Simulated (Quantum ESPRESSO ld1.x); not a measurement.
Results of a calculation; reference values are marked as such.
Po V, 80 electrons, occupied as [Hg]. Code: ld1.x of Quantum ESPRESSO 7.5. Model: scalar-relativistic Kohn-Sham, LDA (Slater exchange, Perdew-Wang correlation), spin-polarised, spherical densities, point nucleus.

Unscreened Slater integrals over Kohn-Sham orbitals (hartree). They are taken over the spin-up orbitals.

F0(6s,6s): 0.47856
F0(6s,5d): 0.55947
G2(6s,5d): 0.11571
F0(6s,5p): 0.58188
G1(6s,5p): 0.049669
F0(6s,5s): 0.59172
G0(6s,5s): 0.028901
F0(5d,5d): 0.77870
F2(5d,5d): 0.41038
F4(5d,5d): 0.27592
F0(5d,5p): 0.85941
F2(5d,5p): 0.43972
G1(5d,5p): 0.54003
G3(5d,5p): 0.33748
F0(5d,5s): 0.89550
G2(5d,5s): 0.36636
F0(5p,5p): 0.97787
F2(5p,5p): 0.52752
F0(5p,5s): 1.0365
G1(5p,5s): 0.69037
F0(5s,5s): 1.1112

Timing: the calculation behind this took 1.2 s on one thread (processor not recorded).
